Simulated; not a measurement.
**Molecular dynamics of H₇NSb, charge +1**

Input:

```yaml
crystal:
  periodic: [false, false, false]
  atoms:
    - { symbol: "N", position_ang: [0.006607, 0.189931, -1.391768] }
    - { symbol: H, position_ang: [-0.320307, 0.15408, -0.391531] }
    - { symbol: H, position_ang: [0.95138, 0.592994, -1.426364] }
    - { symbol: H, position_ang: [-0.63587, 0.771996, -1.943634] }
    - { symbol: H, position_ang: [0.026563, -0.761757, -1.77928] }
    - { symbol: Sb, position_ang: [-0.247398, -0.245912, 2.451363] }
    - { symbol: H, position_ang: [-1.175106, 0.226357, 1.048145] }
    - { symbol: H, position_ang: [0.322609, -1.614514, 1.57719] }
    - { symbol: H, position_ang: [1.071622, 0.686827, 1.855878] }
total_charge: 1
basis:
  gaussian: { orbitals: def2-SVP }
hamiltonian:
  xc: pbe0
md:
  timestep: 0.5
  n_steps: 150
  ensemble: nvt_langevin
  temperature: 1000.0
  initial_velocities: maxwell_boltzmann
  seed: 390476
  friction: 1.0
scf:
  lower_state_search: "off"
```

Launched with:

```bash
$ dft run input.yaml --threads 1 --pin off --max-ram 2048MiB --backend cpu --events-out ev --progress --plain --runs-dir out
```

It starts from a relaxed structure.

Output, in part (one step line in 3, the closing report, with atoms numbered from 0):

```
md step     0: t =     0.00 fs  T =   888.9 K  F+E_penalty+E_count = -8131.39145986 eV  E_kin = 1.034080 eV  (12 SCF iters)
md step     3: t =     1.50 fs  T =  1141.4 K  F+E_penalty+E_count = -8131.30446015 eV  E_kin = 1.327807 eV  (19 SCF iters)
md step     6: t =     3.00 fs  T =   909.6 K  F+E_penalty+E_count = -8131.11960736 eV  E_kin = 1.058228 eV  (19 SCF iters)
md step     9: t =     4.50 fs  T =   714.5 K  F+E_penalty+E_count = -8131.10615920 eV  E_kin = 0.831226 eV  (19 SCF iters)
md step    12: t =     6.00 fs  T =  1196.7 K  F+E_penalty+E_count = -8131.15226460 eV  E_kin = 1.392209 eV  (19 SCF iters)
md step    15: t =     7.50 fs  T =   642.0 K  F+E_penalty+E_count = -8131.12023033 eV  E_kin = 0.746853 eV  (19 SCF iters)
md step    18: t =     9.00 fs  T =   750.3 K  F+E_penalty+E_count = -8130.95867554 eV  E_kin = 0.872872 eV  (19 SCF iters)
md step    21: t =    10.50 fs  T =  1390.4 K  F+E_penalty+E_count = -8130.87220469 eV  E_kin = 1.617545 eV  (19 SCF iters)
md step    24: t =    12.00 fs  T =  1471.1 K  F+E_penalty+E_count = -8130.86177378 eV  E_kin = 1.711358 eV  (19 SCF iters)
md step    27: t =    13.50 fs  T =   599.8 K  F+E_penalty+E_count = -8130.63899572 eV  E_kin = 0.697809 eV  (19 SCF iters)
md step    30: t =    15.00 fs  T =   501.9 K  F+E_penalty+E_count = -8130.79755225 eV  E_kin = 0.583865 eV  (19 SCF iters)
md step    33: t =    16.50 fs  T =   890.5 K  F+E_penalty+E_count = -8130.98854373 eV  E_kin = 1.035981 eV  (19 SCF iters)
md step    36: t =    18.00 fs  T =   633.2 K  F+E_penalty+E_count = -8130.86914244 eV  E_kin = 0.736644 eV  (18 SCF iters)
md step    39: t =    19.50 fs  T =  1195.1 K  F+E_penalty+E_count = -8130.86792486 eV  E_kin = 1.390344 eV  (20 SCF iters)
md step    42: t =    21.00 fs  T =  1360.3 K  F+E_penalty+E_count = -8130.84534812 eV  E_kin = 1.582489 eV  (20 SCF iters)
md step    45: t =    22.50 fs  T =  1647.1 K  F+E_penalty+E_count = -8130.96522881 eV  E_kin = 1.916172 eV  (20 SCF iters)
md step    48: t =    24.00 fs  T =  1210.9 K  F+E_penalty+E_count = -8130.86065319 eV  E_kin = 1.408659 eV  (19 SCF iters)
md step    51: t =    25.50 fs  T =   952.4 K  F+E_penalty+E_count = -8130.83605460 eV  E_kin = 1.107962 eV  (19 SCF iters)
md step    54: t =    27.00 fs  T =  1123.8 K  F+E_penalty+E_count = -8130.88594656 eV  E_kin = 1.307370 eV  (19 SCF iters)
md step    57: t =    28.50 fs  T =  1063.1 K  F+E_penalty+E_count = -8130.85679131 eV  E_kin = 1.236713 eV  (19 SCF iters)
md step    60: t =    30.00 fs  T =  1189.5 K  F+E_penalty+E_count = -8130.87749628 eV  E_kin = 1.383845 eV  (19 SCF iters)
md step    63: t =    31.50 fs  T =  1011.1 K  F+E_penalty+E_count = -8130.84749057 eV  E_kin = 1.176271 eV  (19 SCF iters)
md step    66: t =    33.00 fs  T =   889.2 K  F+E_penalty+E_count = -8130.65008556 eV  E_kin = 1.034429 eV  (18 SCF iters)
md step    69: t =    34.50 fs  T =   558.0 K  F+E_penalty+E_count = -8130.34254773 eV  E_kin = 0.649105 eV  (20 SCF iters)
md step    72: t =    36.00 fs  T =   747.7 K  F+E_penalty+E_count = -8130.50384799 eV  E_kin = 0.869777 eV  (20 SCF iters)
md step    75: t =    37.50 fs  T =   642.6 K  F+E_penalty+E_count = -8130.38578236 eV  E_kin = 0.747514 eV  (20 SCF iters)
md step    78: t =    39.00 fs  T =   871.5 K  F+E_penalty+E_count = -8130.34302362 eV  E_kin = 1.013900 eV  (20 SCF iters)
md step    81: t =    40.50 fs  T =   697.6 K  F+E_penalty+E_count = -8130.46290071 eV  E_kin = 0.811502 eV  (20 SCF iters)
md step    84: t =    42.00 fs  T =  1168.0 K  F+E_penalty+E_count = -8130.59662346 eV  E_kin = 1.358730 eV  (20 SCF iters)
md step    87: t =    43.50 fs  T =  1629.5 K  F+E_penalty+E_count = -8130.61572157 eV  E_kin = 1.895621 eV  (18 SCF iters)
md step    90: t =    45.00 fs  T =  1607.0 K  F+E_penalty+E_count = -8131.15913456 eV  E_kin = 1.869437 eV  (18 SCF iters)
md step    93: t =    46.50 fs  T =  1049.3 K  F+E_penalty+E_count = -8130.88848973 eV  E_kin = 1.220664 eV  (18 SCF iters)
md step    96: t =    48.00 fs  T =   849.2 K  F+E_penalty+E_count = -8130.70194632 eV  E_kin = 0.987895 eV  (18 SCF iters)
md step    99: t =    49.50 fs  T =   900.6 K  F+E_penalty+E_count = -8130.92357750 eV  E_kin = 1.047760 eV  (19 SCF iters)
md step   102: t =    51.00 fs  T =  1298.9 K  F+E_penalty+E_count = -8131.04390694 eV  E_kin = 1.511117 eV  (18 SCF iters)
md step   105: t =    52.50 fs  T =   848.8 K  F+E_penalty+E_count = -8130.65609613 eV  E_kin = 0.987439 eV  (19 SCF iters)
md step   108: t =    54.00 fs  T =  1140.5 K  F+E_penalty+E_count = -8130.47521815 eV  E_kin = 1.326761 eV  (20 SCF iters)
md step   111: t =    55.50 fs  T =   870.3 K  F+E_penalty+E_count = -8130.49459095 eV  E_kin = 1.012490 eV  (20 SCF iters)
md step   114: t =    57.00 fs  T =  1111.3 K  F+E_penalty+E_count = -8130.69742436 eV  E_kin = 1.292835 eV  (18 SCF iters)
md step   117: t =    58.50 fs  T =   689.0 K  F+E_penalty+E_count = -8130.79690802 eV  E_kin = 0.801557 eV  (18 SCF iters)
md step   120: t =    60.00 fs  T =   992.4 K  F+E_penalty+E_count = -8130.95516186 eV  E_kin = 1.154482 eV  (18 SCF iters)
md step   123: t =    61.50 fs  T =   808.6 K  F+E_penalty+E_count = -8130.75663221 eV  E_kin = 0.940721 eV  (18 SCF iters)
md step   126: t =    63.00 fs  T =   584.2 K  F+E_penalty+E_count = -8130.90138341 eV  E_kin = 0.679594 eV  (19 SCF iters)
md step   129: t =    64.50 fs  T =  1074.7 K  F+E_penalty+E_count = -8131.04863379 eV  E_kin = 1.250193 eV  (19 SCF iters)
md step   132: t =    66.00 fs  T =  1232.1 K  F+E_penalty+E_count = -8130.91261714 eV  E_kin = 1.433395 eV  (19 SCF iters)
md step   135: t =    67.50 fs  T =  1093.2 K  F+E_penalty+E_count = -8130.62913675 eV  E_kin = 1.271721 eV  (19 SCF iters)
md step   138: t =    69.00 fs  T =   930.6 K  F+E_penalty+E_count = -8130.71947483 eV  E_kin = 1.082656 eV  (19 SCF iters)
md step   141: t =    70.50 fs  T =   844.6 K  F+E_penalty+E_count = -8130.81446297 eV  E_kin = 0.982592 eV  (19 SCF iters)
md step   144: t =    72.00 fs  T =   777.4 K  F+E_penalty+E_count = -8130.79860626 eV  E_kin = 0.904394 eV  (19 SCF iters)
md step   147: t =    73.50 fs  T =  1003.4 K  F+E_penalty+E_count = -8130.58378373 eV  E_kin = 1.167241 eV  (19 SCF iters)
md step   150: t =    75.00 fs  T =  1216.4 K  F+E_penalty+E_count = -8130.47908949 eV  E_kin = 1.415112 eV  (19 SCF iters)
Total energy: -8130.47911573 eV, -298.7895964666 hartree
Atom 0 at    -0.023806     0.128968    -1.368376 Å, force     1.896884    -2.874413    -2.156588 eV/Å
Atom 1 at    -0.395076     0.357564    -0.428213 Å, force     0.711335    -0.001284     1.193301 eV/Å
Atom 2 at     1.040199     0.440471    -1.668294 Å, force    -3.368683    -1.072898     1.202892 eV/Å
Atom 3 at    -0.712504     0.570090    -1.949180 Å, force    -0.370412     0.853601    -1.184316 eV/Å
Atom 4 at    -0.267499    -0.968091    -1.540460 Å, force     1.334362     3.023414     0.597644 eV/Å
Atom 5 at    -0.265213    -0.228365     2.431351 Å, force     0.578284     0.692908    -1.055295 eV/Å
Atom 6 at    -1.083575     0.342974     0.845259 Å, force     0.433828    -0.388616     1.138044 eV/Å
Atom 7 at     0.672902    -1.415226     1.601259 Å, force    -0.457054    -0.331476    -0.091444 eV/Å
Atom 8 at     1.200837     0.668338     1.976828 Å, force    -0.758544     0.098763     0.355763 eV/Å
Dipole moment:     0.130818     0.127508    -2.399203 e Å
```

The run went to its last step. A run of 0.075 ps of so small a system gives no equilibrium averages. The friction is so strong that the motion is overdamped, so the time scale means little. Limits of this set-up: the dipole of an ion depends on the origin.

The same pairs are bonded in the first frame and the last. Pairs count as bonded within 1.25 times the sum of covalent radii (0.12 Å more for H–H).

Last frame:

```xyz
9
Properties=species:S:1:pos:R:3
N -0.024 0.129 -1.368
H -0.395 0.358 -0.428
H 1.040 0.441 -1.668
H -0.713 0.570 -1.949
H -0.268 -0.968 -1.540
Sb -0.265 -0.228 2.431
H -1.084 0.343 0.845
H 0.673 -1.415 1.601
H 1.201 0.668 1.977
```

Time of the run: 5.1 min on 1 thread of Arm Neoverse V1, on a shared host, peak memory 0.12 GiB.
